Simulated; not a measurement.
`[AlH2][CH]1C[SiH2]1` + NH₃ → `NC1C[SiH2]1` + `[AlH3]`  (substitution at a C–Al bond)

Isolated molecules relaxed with PBE0-D4/def2-TZVP; ΔE leaves out vibrations. CCSD(T)/CBS adds triple-zeta CCSD(T) − MP2 to the extrapolated MP2 energy (def2 sets, frozen cores). This one scheme is used for every species. One conformer a species, not always the lowest.

| species | CCSD(T)/CBS(def2) energy (Eh) |
| --- | --- |
| `[AlH2][CH]1C[SiH2]1` | -611.35805 |
| NH₃ | -56.50880 |
| `NC1C[SiH2]1` | -424.04371 |
| `[AlH3]` | -243.78045 |

Q: Work out ΔE.

A: ΔE = (-424.04371) + (-243.78045) − (-611.35805) − (-56.50880) = 0.04269 Eh = +112.1 kJ/mol.

Largest T1 diagnostic among the species: 0.011.

Leaving LDA and LC-ωPBE aside and taking each functional with its dispersion term where it has one, the values, not all of them listed here, spread over 15.8 kJ/mol, from CAM-B3LYP-D4 to r2SCAN-D4. LDA lies −3.5 kJ/mol from PBE without D4. In def2-TZVPP, CCSD(T) changes the Hartree–Fock value by +19.2 kJ/mol (the triples alone add +3.5 kJ/mol) and MP2 changes it by +26.0 kJ/mol.

Wall-clock times of runs on species here (4 to 11 atoms): PBE0-D4/def2-TZVPP single point (4 runs), 0.35 to 5.5 s each; CCSD(T)/def2-TZVPP single point (4 runs), 0.85 s to 8.4 min each. They ran on 2 threads of AMD EPYC 7R13 or Arm Neoverse V1 (where recorded). Some hosts were shared with other jobs. The program was a development build.
